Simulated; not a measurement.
A set of 12 reactions (ligand exchange), with CCSD(T)/CBS values in kJ/mol:

```tsv
reaction	ΔE
`[NH2][Y]([NH2])[OH]` + CH₃OH → `C[O][Y]([NH2])[NH2]` + H₂O	-4.9
`CB(N)N` + CH₃OH → `COB(C)N` + NH₃	-31.4
`OC[SiH2][SiH2]O` + NH₃ → `N[SiH2]CO` + `O[SiH3]`	-58.8
`[F][Al]([F])[SiH3]` + `[OH][GeH2][F]` → `[F][GeH2][O][SiH3]` + `[F][AlH][F]`	-89.9
`[SeH][SiH]1BO1` + NH₃ → `N[SiH]1BO1` + H₂Se	4.5
`[SiH3]C1NCS1` + `[OH][InH][Br]` → `[SiH3][O][InH][Br]` + `C1NCS1`	-118.4
`C#[C][SnH2][F]` + `[AsH3]` → `[F][SnH2][AsH2]` + `C#C`	-43.0
`C[Si](Cl)(Cl)I` + H₂S → `C[Si](S)(Cl)Cl` + HI	25.8
`OB(O)Cl` + NH₃ → `NB(O)Cl` + H₂O	14.3
`[NH2][Zn][AlH][Cl]` + CH₃NH₂ → `C[NH][AlH][Cl]` + `[NH2][ZnH]`	-61.2
`C[N](C)[Ga]([OH])[Cl]` + H₂S → `C[N](C)[Ga]([OH])[SH]` + HCl	34.4
`[AlH2][NH][SiH2]Cl` + `O[SiH3]` → `[AlH2][NH][SiH2]O[SiH3]` + HCl	-15.7
```

Isolated molecules relaxed with PBE0-D4/def2-TZVP; ΔE leaves out vibrations. CCSD(T)/CBS adds triple-zeta CCSD(T) − MP2 to the extrapolated MP2 energy (def2 sets, frozen cores). This one scheme is used for every species. Functionals use def2-TZVPP. B3LYP here is the variant with VWN-RPA as its local correlation; programs differ in this. def2 core potentials past Kr. For As, Br, Ga, Ge, I, In, Se, Sn, Y outer-core shells are correlated without core-valence functions, which leaves a few kJ/mol of doubt a bond. Scalar relativity is left out up to krypton. Each species was taken in one conformer, which may not be the lowest.

Give the mean, mean absolute and largest difference (level minus CCSD(T)/CBS, kJ/mol) for: PBE-D4, r2SCAN-D4, PBE0-D4, B3LYP-D4, ωB97X-V, PBE, r2SCAN, B3LYP, MP2/def2-TZVPP, SCS-MP2/def2-TZVPP, CCSD(T)/def2-TZVPP, SCS-MP2/def2-QZVPP, HF/CBS(def2), MP2/CBS(def2). (An estimate is asked.)

The program gave:
```csv
level,mean,mean absolute,largest
PBE-D4,6.6,9.1,29.1
r2SCAN-D4,1.0,3.1,8.0
PBE0-D4,4.4,5.9,19.7
B3LYP-D4,-0.7,2.1,-5.1
ωB97X-V,0.6,3.1,-6.2
PBE,7.4,9.6,31.2
r2SCAN,1.3,3.1,8.6
B3LYP,0.4,4.3,-6.4
MP2/def2-TZVPP,-1.8,3.8,-11.9
SCS-MP2/def2-TZVPP,-2.4,6.0,13.2
CCSD(T)/def2-TZVPP,-0.4,3.3,12.0
SCS-MP2/def2-QZVPP,-2.4,4.8,-13.9
HF/CBS(def2),-5.2,12.5,-35.2
MP2/CBS(def2),-1.4,3.8,-9.6
```

The largest T1 diagnostic in the set is 0.016, for `[NH2][ZnH]` (customary mark 0.02).

CCSD(T)/CBS is a level of theory with its own doubt, and the functionals carry their triple-zeta basis error, so these figures describe this set and don't rank the functionals.

Wall-clock times of runs on species here (2 to 14 atoms): PBE-D4/def2-TZVPP single point (40 runs), 0.2 to 8.5 s each on 2 to 4 threads, plus one NVIDIA H100 GPU for 2 of the runs; r2SCAN-D4/def2-TZVPP single point (40 runs), 0.45 to 18 s each on 2 to 4 threads, plus one NVIDIA H100 GPU for 2 of the runs; MP2/def2-QZVPP single point (27 runs), 4.3 to 82 s each on 2 to 4 threads, plus one NVIDIA H100 GPU for 3 of the runs; PBE0-D4/def2-TZVP vibrational analysis (37 runs), 0.8 s to 7 min each on 2 to 4 threads. They ran on various AMD EPYC, Arm Neoverse and Intel Xeon processors (where recorded). Some hosts and some GPUs were shared, so the times are rough. The program was a development build.
